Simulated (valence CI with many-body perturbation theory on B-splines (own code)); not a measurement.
Og XVI: key properties

Computed by relativistic CI+MBPT: three valence electrons over a frozen Dirac-Fock core [Rn] 5f14, radial functions for each j: 7 s, 7 p, 8 d, 6 f, 4 g, 1 h, with the one-electron correlation potential Σ1, the two-electron term Σ2, the three-electron term Σ3, Breit, model QED; selected CI, second order for the rest, scaled by the run's own slope (own B-spline code, finite nucleus).

No measured levels were compared; by estimate terms of the open shell hold to 2 to 4 % of their energy, and close levels can change places. The list stops below the first excitations out of the core. The start configuration was taken from a lighter ion of the sequence.

Levels are named by their leading jj configuration (3d3/2^4 stands for four electrons in 3d with j = 3/2), which in mixed levels can hold well under half, so a name can repeat and another be missing.

Rates and lifetimes use the calculated energies. Strong lines usually hold to 10 to 20 %, long lifetimes can be off by a factor of two.

Question: What is the ground level?

Answer: (6d3/2^3) J=3/2, composition 46 % 6d³ ⁴F + 38 % 6d³ ²D + 11 % 6d³ ²P, g = 0.720.

Question: How well does LS coupling describe the low levels?

Answer: Among the lowest 20 levels the leading LS term, summed over configurations, holds 58 % on average. For single configurations the figures are 57 % in LS and 97 % in jj coupling. Terms mix most in the J = 3/2 level at 72314 cm⁻¹, where the leading one holds 38 %.

Question: What is the ionisation energy?

Answer: 274.07 eV.

Run time: the calculation behind this took 77 s (wall time) on one thread of Arm Neoverse V2. The host was shared, so the time is rough.
